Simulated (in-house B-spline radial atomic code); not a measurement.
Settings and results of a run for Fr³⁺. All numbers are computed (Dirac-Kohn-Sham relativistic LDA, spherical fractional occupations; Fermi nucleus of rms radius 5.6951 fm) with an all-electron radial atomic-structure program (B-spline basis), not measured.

Command:
```bash
python run_scf.py task.json out
```
Settings (nuclear radius in fm, mass in u):
```
Z                87
configuration    [Xe] 4f14 5d10 6s2 6p4
hamiltonian      dirac
method           lda_x_rel,vwn
spin_polarised   False
nucleus          fermi
rms_radius       5.6951
atomic_mass      223.01973
speed_of_light   137.035999084
```

Output (hartree, bohr):
```
 radial grid: 77 intervals, B-splines of order 8, outer radius 51.8919 bohr

 iter        energy (Eh)    residual
    1      -24245.855949    1.76e+00
    2      -24248.475099    1.36e-01
    3      -24248.788436    5.60e-02
    4      -24248.816167    2.49e-02
    5      -24248.818620    3.94e-03
    6      -24248.819028    1.15e-03
    7      -24248.819055    8.39e-05
    8      -24248.819055    3.40e-05
    9      -24248.819055    8.73e-07
   10      -24248.819055    3.35e-08

 total energy                    -24248.81906
 kinetic                           28737.8750
 electron-nucleus                 -61740.6092
 Hartree                            9117.6509
 exchange-correlation               -363.7357

 first-order corrections (not in the total)
   Gaunt                            34.0039
   retardation                      -3.6074
   frequency dependence             -0.7400
   self-energy                      26.4695
   Uehling                          -6.0702
   Wichmann-Kroll                    0.3024
   recoil                            0.0348

 orbital      occ     eigenvalue          <r>       <r^2>       <1/r>       r_max    small
 1s1/2      2.000     -3688.3100     0.014879  0.00030874     110.665    0.009007  1.11e-01
 2s1/2      2.000      -675.6981    0.0617645  0.00458575     27.6738     0.05303  2.59e-02
 2p1/2      2.000      -651.1902    0.0503383  0.00319226     27.6326     0.03834  2.60e-02
 2p3/2      4.000      -545.8819    0.0598383  0.00436174     21.2992     0.04661  2.25e-02
 3s1/2      2.000      -167.5451     0.160489   0.0296209     10.1296      0.1492  8.82e-03
 3p1/2      2.000      -156.2700     0.151122   0.0267242     10.0457      0.1385  8.78e-03
 3p3/2      4.000      -132.3461     0.168329   0.0329228     8.37559       0.155  7.74e-03
 3d3/2      4.000      -113.8940     0.145539   0.0248566     8.28531      0.1196  7.64e-03
 3d5/2      6.000      -108.8756     0.150705   0.0265237     7.92805      0.1241  7.37e-03
 4s1/2      2.000       -41.2851     0.351278    0.139456     4.33147      0.3333  3.13e-03
 4p1/2      2.000       -36.2668      0.35054    0.139993     4.22565      0.3296  3.03e-03
 4p3/2      4.000       -30.2009     0.385961    0.169269     3.64536      0.3626  2.63e-03
 4d3/2      4.000       -22.0300     0.385571    0.171536     3.46252      0.3513  2.43e-03
 4d5/2      6.000       -20.8945     0.396561    0.181215     3.33656      0.3611  2.33e-03
 5s1/2      2.000        -9.1052     0.751889    0.632643     1.87346      0.7063  9.35e-04
 5p1/2      2.000        -7.2499     0.789842     0.70151     1.75982      0.7319  8.46e-04
 5p3/2      4.000        -5.9372     0.872329    0.855413     1.54659      0.8052  7.13e-04
 4f5/2      6.000       -10.1603      0.39443    0.183877     3.04343      0.3118  1.98e-03
 4f7/2      8.000        -9.8805     0.400128    0.189103     2.99588      0.3161  1.94e-03
 5d3/2      4.000        -3.2442      1.01293     1.17014     1.30563      0.8933  5.29e-04
 5d5/2      6.000        -3.0600       1.0449     1.24532     1.25933      0.9194  5.00e-04
 6s1/2      2.000        -2.0073       1.7121      3.2697    0.766754       1.564  2.08e-04
 6p1/2      1.333        -1.5105      1.92571     4.15102    0.674208       1.731  1.64e-04
 6p3/2      2.667        -1.3072      2.13504     5.09438       0.599       1.924  1.35e-04
```

Cost of the run: 2.4 s on 1 thread of Arm Neoverse V1 (shared host).

For the Dirac Hamiltonian the kinetic term is c α·p + (β - 1)c².
